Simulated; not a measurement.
Problem. These are the eigenvalues of the occupied orbitals of an atom or ion with whole-number occupations (eV). Method: scalar-relativistic Kohn-Sham, SCAN, spin-polarised, spherical densities, finite nucleus; meta-GGA in the generalised Kohn-Sham scheme; Fermi nuclear charge, rms radius of each element as measured or else 0.836 A^(1/3) + 0.57 fm; computed with a radial shooting solver on a logarithmic mesh with Libxc functionals.

| orbital | eigenvalue |
|---|---|
| 1s up | -101493.4 |
| 1s down | -101493.4 |
| 2s up | -18657.42 |
| 2s down | -18657.40 |
| 2p up | -15783.67 |
| 2p down | -15783.63 |
| 3s up | -4668.913 |
| 3s down | -4668.886 |
| 3p up | -3855.050 |
| 3p down | -3855.017 |
| 3d up | -3084.524 |
| 3d down | -3084.487 |
| 4s up | -1189.115 |
| 4s down | -1189.078 |
| 4p up | -921.5768 |
| 4p down | -921.5444 |
| 4d up | -630.1107 |
| 4d down | -630.0621 |
| 4f up | -314.9603 |
| 4f down | -314.8886 |
| 5s down | -292.9611 |
| 5s up | -292.9579 |
| 5p down | -213.9868 |
| 5p up | -213.9123 |
| 5d up | -125.4661 |
| 5d down | -125.3209 |
| 6s up | -90.6054 |
| 6s down | -89.5896 |
| 6p up | -70.3254 |

Which element is it, and in what charge state? The configuration may be excited. Open shells, if any, are filled with parallel spins first.

Solution. Z = 87, francium, charge +6: Fr6+ in [Hg] 6p1. The list shows which subshells hold electrons but not how many an open one holds; the 1s level, -3729.8 hartree, gives Z - s = 86.4 by -(Z - s)^2/2, which with screening and relativity narrows Z to a few neighbours, and the depths of the outer levels then fix element, charge and occupations together.

The calculation behind this needed 0.25 s on one thread of Arm Neoverse V2. The host was shared with other jobs.
